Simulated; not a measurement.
Reactions of `CO[SiH2][SiH2]O`.

Isolated molecules relaxed with PBE0-D4/def2-TZVP; ΔE leaves out vibrations. CCSD(T)/CBS is the MP2 limit (def2-TZVPP, def2-QZVPP) plus CCSD(T) − MP2 in def2-TZVPP, frozen cores. This one scheme is used for every species. Double bonds are as drawn, so ΔE can hold a change between cis and trans. For Br, Ga, Ge outer-core shells are correlated without core-valence functions, which leaves a few kJ/mol of doubt a bond. Scalar relativity is left out up to krypton. One conformer a species, not always the lowest. Close contacts that the SMILES don't draw, and that count in the energies: O···B 1.65 Å in `BC(O)OC`.

(1) Order these by ΔE at CCSD(T)/CBS, lowest first. (Estimate.)
A. `CO[SiH2][SiH2]O` + `O[SiH2]/C=C/F` → `O[SiH2]/C=C\[SiH2]O` + `CO[SiH2]F`
B. `CO[SiH2][SiH2]O` + `[CH3][Ge]([OH])([OH])[Cl]` → `O[SiH2][SiH2]O` + `C[O][Ge]([CH3])([OH])[Cl]`
C. `CO[SiH2][SiH2]O` + HBr → `O[SiH2][SiH2]Br` + CH₃OH
D. `CO[SiH2][SiH2]O` + `[Cl][Ga]([Cl])[GeH3]` → `O[SiH2][SiH2][GeH3]` + `C[O][Ga]([Cl])[Cl]`
E. `CO[SiH2][SiH2]O` + `[CH3][AlH][O][SiH2]C` → `CO[SiH2][AlH][CH3]` + `C[SiH2]O[SiH2]O`
F. `CO[SiH2][SiH2]O` → `C[SiH2][SiH](O)O`
G. `CO[SiH2][SiH2]O` + `BCOC` → `CO[SiH2][SiH3]` + `BC(O)OC`
H. `CO[SiH2][SiH2]O` + `NBO[SiH3]` → `O[SiH2]BO[SiH3]` + `CO[SiH2]N`

Largest T1 diagnostic: 0.013, for `O[SiH2]BO[SiH3]`.

Results:

(1) A (-2.53 eV), F (-1.27 eV), C (-0.14 eV), B (+0.01 eV), E (+0.35 eV), D (+0.59 eV), H (+0.79 eV), G (+1.37 eV).

Wall times of runs on species here (2 to 14 atoms): PBE0-D4/def2-TZVPP single point (23 runs), 0.5 to 51 s each on 2 to 4 threads, plus one NVIDIA H100 GPU for 2 of the runs; PBE0-D4/def2-TZVP vibrational analysis (14 runs), 3.5 s to 3.1 min each on 2 to 4 threads. They ran on various AMD EPYC, Arm Neoverse and Intel Xeon processors (where recorded). Some hosts and some GPUs were shared, and the program was a development build.
